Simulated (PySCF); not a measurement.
C3H5ClOSi, SMILES C1=CC[Si@@H](Cl)O1. Heavy atoms are numbered as in [Cl:1][Si@@H:2]1[CH2:3][CH:4]=[CH:5][O:6]1. Hydrogens are named by the atom that carries them.

Coordinates come from a B3LYP-D3(BJ)/def2-SVP optimisation. The structure was generated by enumeration; whether it is a known compound was not checked. Other conformers were not sampled.

Level of theory: PySCF with PBE/def2-TZVP.

ESP charges are fitted to the potential on shells at 1.4 to 2.0 van der Waals radii. Atomic charges (e), one atom of each kind:

```
atom       ESP fit    IAO  meta-Löwdin  Löwdin
---------  -------  -----  -----------  ------
Cl1          -0.12  -0.30            ?    0.23
Si2 (SiH)     0.25   1.10         0.96   -0.05
C3 (CH2)     -0.06  -0.57        -0.46   -0.36
C4 (CH)      -0.19  -0.24            ?   -0.23
C5 (CH)      -0.09   0.03         0.06   -0.28
O6           -0.19  -0.56            ?    0.14
H on Si2      0.00  -0.12            ?   -0.03
H on C3       0.08   0.17         0.14    0.15
H on C4       0.11   0.16            ?    0.14
H on C5       0.16   0.17         0.13    0.13
```

Q: Fill in the missing entries. (Estimate from the structure and the level; the computed values follow.)

A: 
- Cl1, meta-Löwdin: -0.28
- C4 (CH), meta-Löwdin: -0.20
- O6, meta-Löwdin: -0.53
- H on Si2, meta-Löwdin: -0.09
- H on C4, meta-Löwdin: 0.13

Computed Mayer and Wiberg (Löwdin basis) orders of the bonds:
| bond | Mayer | Wiberg |
|---|---|---|
| Cl1–Si2 | 1.19 | 1.83 |
| Si2–C3 | 1.00 | 1.09 |
| C3–C4 | 1.01 | 1.24 |
| C4–C5 | 1.84 | 2.01 |
| Si2–O6 | 1.10 | 1.38 |
| C5–O6 | 1.08 | 1.58 |
